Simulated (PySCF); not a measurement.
Constitutional and geometric isomers with formula CH4S4. All species are isolated molecules in the gas phase. One relaxed conformer stands for each flexible species; it need not be the lowest. Strings in code marks are SMILES.

The T1 excitation (TDA) from two functionals at the same geometries (PBE0-D3(BJ)/def2-TZVP), both in PySCF: PBE-D3(BJ)/def2-TZVP and PBE0-D3(BJ)/def2-TZVP. Excitations are Tamm–Dancoff values on a coarser integration grid. The basis has no diffuse functions, so Rydberg states are missing or too high.

```tsv
species	PBE0-D3(BJ)/def2-TZVP (eV)
`SSSSC`	3.74
`S(CS)SS`	3.85
`SSC(S)S`	3.83
`SSCSS`	4.08
`SC(S)(S)S`	3.90
```

**Question.** What does PBE-D3(BJ)/def2-TZVP give for each?

**Answer.** 
- `SSSSC`: 3.34
- `S(CS)SS`: 3.41
- `SSC(S)S`: 3.32
- `SSCSS`: 3.79
- `SC(S)(S)S`: 3.39
Over these rows, drawn at random from the members with no instability flagged (it was tested for open shells, ions and some series alone), PBE minus PBE0-D3(BJ): mean -0.43 eV, from -0.51 eV to -0.28 eV.
